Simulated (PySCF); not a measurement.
CH6ClNOSi2, SMILES C1[Si@@](O)(Cl)[SiH2]N1. Heavy atoms are numbered as in [OH:1][Si@@:2]1([Cl:3])[CH2:4][NH:5][SiH2:6]1. Hydrogens are named by the atom that carries them.

The structure is a stationary point at PBE0-D3(BJ)/def2-SVP. The structure was generated by enumeration; whether it is a known compound was not checked. The values are those of a single conformer.

The numbers are results of CAM-B3LYP/def2-TZVP (PySCF), not measurements.

ESP charges are fitted to the potential on shells at 1.4 to 2.0 van der Waals radii. Atomic charges (e), one atom of each kind:

| atom | ESP fit | Löwdin | IAO | meta-Löwdin |
|---|---|---|---|---|
| O1 (OH) | [?] | -0.11 | -0.79 | -0.74 |
| Si2 | 0.36 | -0.19 | 1.05 | 0.95 |
| Cl3 | -0.18 | 0.20 | -0.34 | -0.32 |
| C4 (CH2) | [?] | -0.41 | -0.44 | -0.35 |
| N5 (NH) | [?] | -0.11 | -0.69 | -0.58 |
| Si6 (SiH2) | 0.24 | 0.13 | 0.59 | 0.47 |
| H on O1 | [?] | 0.18 | 0.37 | 0.36 |
| H on C4 | 0.11 | 0.12 | 0.14 | 0.11 |
| H on N5 | [?] | 0.15 | 0.26 | 0.23 |
| H on Si6 | -0.06 | -0.05 | -0.15 | -0.12 |

Some entries are withheld; supply them. (The exact figures need the calculation; the answer reports its results.)


- O1 (OH), ESP fit: -0.57
- C4 (CH2), ESP fit: -0.21
- N5 (NH), ESP fit: -0.49
- H on O1, ESP fit: 0.41
- H on N5, ESP fit: 0.31

Computed Mayer and Wiberg (Löwdin basis) orders of the bonds:
```csv
bond,Mayer,Wiberg
O1–Si2,1.19,1.68
Si2–Cl3,1.13,1.76
Si2–C4,0.92,1.06
C4–N5,0.95,1.35
Si2–Si6,0.92,0.99
N5–Si6,1.13,1.40
```
